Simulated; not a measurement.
Results of a calculation; reference values are marked as such.
The erbium ion Er4+, 64 electrons, occupied as [Xe] 4f10.

Code: a radial shooting solver on a logarithmic mesh with Libxc functionals. Model: Dirac Kohn-Sham, exchange-only LDA, spin-unpolarised, spherical densities, finite nucleus; open shells fill j = l - 1/2 first; Fermi nuclear charge, rms radius 5.2516 fm.

Energy parts (eV):
total: -355928.72
kinetic: 392846.71
electron-nucleus: -877725.67
Hartree: 136085.15
exchange: -7134.92

Orbitals (lengths in bohr, moments of r in powers of bohr; <r^-3> diverges for s and p1/2):
| orbital | occ. | eigenvalue (eV) | <r^4> | <r^-3> |
|---|---|---|---|---|
| 1s1/2 | 2 | -57293.19 | 8.669e-07 | - |
| 2s1/2 | 2 | -9665.152 | 0.0001342 | - |
| 2p1/2 | 2 | -9212.734 | 0.00008201 | - |
| 2p3/2 | 4 | -8297.102 | 0.0001119 | 12180 |
| 3s1/2 | 2 | -2207.556 | 0.005100 | - |
| 3p1/2 | 2 | -2008.286 | 0.004572 | - |
| 3p3/2 | 4 | -1816.116 | 0.005763 | 2653 |
| 3d3/2 | 4 | -1473.481 | 0.004050 | 451.9 |
| 3d5/2 | 6 | -1431.458 | 0.004350 | 395.0 |
| 4s1/2 | 2 | -477.9126 | 0.1232 | - |
| 4p1/2 | 2 | -398.1866 | 0.1376 | - |
| 4p3/2 | 4 | -354.4467 | 0.1739 | 604.2 |
| 4d3/2 | 4 | -222.7245 | 0.2371 | 88.56 |
| 4d5/2 | 6 | -214.7212 | 0.2556 | 76.09 |
| 4f5/2 | 6 | -55.1239 | 1.073 | 12.19 |
| 4f7/2 | 4 | -53.8953 | 1.140 | 11.71 |
| 5s1/2 | 2 | -97.6431 | 3.871 | - |
| 5p1/2 | 2 | -74.5893 | 5.901 | - |
| 5p3/2 | 4 | -68.1271 | 7.572 | 88.53 |

The highest occupied level is 4f7/2 at -53.895 eV. Summed over all electrons, <r^2> = 30.44 bohr^2, which gives a Langevin (diamagnetic) susceptibility term of -24.1 x 10^-6 cm^3/mol. The density falls to 0.001 e/bohr^3 at r = 2.99 bohr. The electron density at the nucleus is 8.693e+05 e/bohr^3.

The run behind this took 0.15 s of wall time on one thread (processor not recorded).
